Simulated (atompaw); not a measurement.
PBE PAW (atompaw) dataset for lanthanum, scalar-relativistic all-electron reference.

atompaw 4.2.0.5 was run on this input:

```
La 57
GGA-PBE scalarrelativistic loggrid 2001 logderivrange -11 5 401
6 6 5 4 0 0
6 0 0
6 1 0
5 2 1
4 3 0
0 0 0
c
c
c
c
v
v
c
c
c
v
v
c
v
v
v
3
2.55 2.20 2.05 2.10
n
n
n
y
-0.6
n
custom polynom vanderbiltortho sinc
4 -0.5 troulliermartins
2.55
2.55
2.20
2.55
0.85
1.05
2.25
2.25
PWSCFOUT
UPFDX 0.0125d0 UPFXMIN -7.d0 UPFZMESH 57.d0
END
```

Command:

```bash
atompaw < La.input > La.log
```

Output (summary file):

```
Completed calculations for La (AE)

 Exchange-correlation type: GGA, Perdew-Burke-Ernzerhof

 Radial integration grid is logarithmic
 r0 =   1.1779470E-04 h =   6.7142977E-03   n =      2001 rmax =   8.0000000E+01

 Scalar relativistic calculation

 AEatom converged in  29 iterations
   nz     =  57.00
   delta  =       9.420352846665E-17

 All Electron Orbital energies:
  n  l      occupancy      energy
  1  0      2.0000000E+00 -2.8492046E+03
  2  0      2.0000000E+00 -4.5435199E+02
  3  0      2.0000000E+00 -9.7918231E+01
  4  0      2.0000000E+00 -2.0520609E+01
  5  0      2.0000000E+00 -3.7868142E+00
  6  0      0.0000000E+00 -9.9373808E-01
  2  1      6.0000000E+00 -4.0729860E+02
  3  1      6.0000000E+00 -8.2895067E+01
  4  1      6.0000000E+00 -1.5635432E+01
  5  1      6.0000000E+00 -2.5664086E+00
  6  1      0.0000000E+00 -7.3090995E-01
  3  2      1.0000000E+01 -6.1317835E+01
  4  2      1.0000000E+01 -8.5675337E+00
  5  2      1.0000000E+00 -1.0802625E+00
  4  3      0.0000000E+00 -1.2471248E+00

 Total energy
   Total                    :   -16985.33199797819907

 ---
 Completed calculations for La (SC)

 Exchange-correlation type: GGA, Perdew-Burke-Ernzerhof

 Radial integration grid is logarithmic
 r0 =   1.1779470E-04 h =   6.7142977E-03   n =      2001 rmax =   8.0000000E+01

 Scalar relativistic calculation

 SCatom converged in   4 iterations
   nz     =  57.00
   delta  =       2.723106721714E-16

 Valence Electron Orbital energies:
  n  l      occupancy      energy
   5  0      2.0000000E+00 -3.7868142E+00
   6  0      0.0000000E+00 -9.9373808E-01
   5  1      6.0000000E+00 -2.5664086E+00
   6  1      0.0000000E+00 -7.3090995E-01
   4  2      1.0000000E+01 -8.5675337E+00
   5  2      1.0000000E+00 -1.0802625E+00
   4  3      0.0000000E+00 -1.2471248E+00

 Total energy
   Total                    :   -16985.33199797886482
   Valence                  :     -733.77702380939013

 PAW parameters:
       lmax =            3
         rc =    2.5537101367227932
        irc =         1488
   rc_shape =    2.2030116700814877
    rc_vloc =    2.0599437460563115
    rc_core =    2.1018600864415675
   Vloc: Norm-conserving Troullier-Martins with l= 4;e=  -5.0000E-01
   Projector type: polynomial pseudization + Vanderbilt ortho.
   Sinc^2 compensation charge shape zeroed at   2.2030E+00

 Number of basis functions     8
 No.   n  nodes  l      Energy         Cp coeff         Occ
  1    5    4    0   -0.3786814E+01  0.6287662E+01  0.2000000E+01
  2    6    5    0   -0.9937381E+00  0.2761764E+02  0.0000000E+00
  3    5    3    1   -0.2566409E+01  0.8856499E+01  0.6000000E+01
  4    6    4    1   -0.7309099E+00  0.6712232E+02  0.0000000E+00
  5    4    1    2   -0.8567534E+01  0.6698733E+00  0.1000000E+02
  6    5    2    2   -0.1080262E+01  0.1994426E+02  0.1000000E+01
  7    4    0    3   -0.1247125E+01 -0.7625085E+01  0.0000000E+00
  8  999    1    3   -0.6000000E+00 -0.1589311E+02  0.0000000E+00

 Eigenvalues of overlap operator (in the basis of projectors):
    1        2.80130454E-01
    2        8.82182498E-01
    3        1.16282414E+00
    4        6.04661748E+00
    5        5.35988752E+01
    6        2.16830293E+02
    7        1.01789814E+03
    8        4.02801399E+03

 Orbital leakage outside PAW augmentation regions
   orb  is_core?  %out_of_sphere
   1 0    T           0.00
   2 0    T           0.00
   3 0    T          -0.00
   4 0    T           0.00
   5 0    F           4.04
   6 0    F          87.61
   2 1    T           0.00
   3 1    T           0.00
   4 1    T           0.00
   5 1    F          10.96
   6 1    F          92.80
   3 2    T           0.00
   4 2    F           0.01
   5 2    F          45.55
   4 3    F           3.80

 Summary of PAW energies
   Total valence energy     :   -733.77702976040291
   Smooth energy            :     84.58218384981797
   One center               :   -818.35921361022088
   Smooth kinetic           :    195.82512794595013
   Vloc energy              :    -89.78078196377926
   Smooth exch-corr         :    -31.58595828436474
   One-center xc            :   -374.00929017575834
```

The run took about 7.2 s on one core of a shared server CPU.
